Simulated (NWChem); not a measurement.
```
          SMILES  formula  geometry optimised at
-  -------------  -------  ---------------------
A  BrC(Cl)(Cl)Br  CBr2Cl2          PBE0/def2-SVP
B    CC(C)(Cl)Cl  C3H6Cl2          PBE0/def2-SVP
C           FCCl   CH2ClF          PBE0/def2-SVP
D      C[As](C)C   C3H9As          PBE0/def2-SVP
```

Rank by dipole moment, lowest first, as NWChem gives it at B3LYP/aug-cc-pVTZ.

A (0.09 D), D (0.93 D), C (1.78 D), B (2.31 D)
